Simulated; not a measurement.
# CH4AlGaGe: where a starting geometry ends

The starting geometry of this gas-phase singlet was optimised with r2SCAN-D4.

```xyz
8

C     0.1653   -0.9324   -0.6101
Al   -1.7217   -1.7734   -0.4036
Ga    1.5476    0.1043    0.1205
Ge   -0.4903   -0.3762    1.2210
H    -1.7067   -3.3367   -0.1255
H    -2.8546   -1.0328   -1.2337
H     0.1595   -1.4157   -1.6078
H     2.9395    0.7083   -0.0608
```

Problem. Predict what it relaxes into with B3LYP-D3(BJ)/def2-SVP.

Solution. A bond breaks, giving a structure given below by its coordinates. Distances that change by over a tenth: C1–Ga3 (1.88 → 2.36 Å). Contacts that open: Al2–Ge4 (2.47 → 3.19 Å).

The energy falls by 0.40 eV over 39 steps:

| step | E − E(last) (eV) |
| --- | --- |
| 1 | 0.403 |
| 5 | 0.392 |
| 9 | 0.388 |
| 14 | 0.249 |
| 18 | 0.205 |
| 22 | 0.184 |
| 26 | 0.031 |
| 31 | 0.000 |
| 35 | 0.000 |
| 39 | 0.000 |

Final geometry (Å):

| atom | x (Å) | y (Å) | z (Å) |
| --- | --- | --- | --- |
| C | -0.1295 | -0.9685 | -0.1845 |
| Al | -1.7521 | -1.8703 | -0.7271 |
| Ga | 1.8599 | 0.1493 | 0.4268 |
| Ge | 0.2271 | -1.1638 | 1.6756 |
| H | -2.5740 | -2.6420 | 0.3910 |
| H | -2.2459 | -1.8403 | -2.2366 |
| H | 0.3360 | -0.4752 | -1.0655 |
| H | 2.3171 | 0.7562 | -0.9798 |

The end wasn't checked by frequencies. Run with an electronic-structure code, 2.6 min on 2 threads of Intel(R) Xeon(R) Platinum 8259CL CPU @ 2.50GHz (Skylake/Cascade Lake), with other jobs on the host.
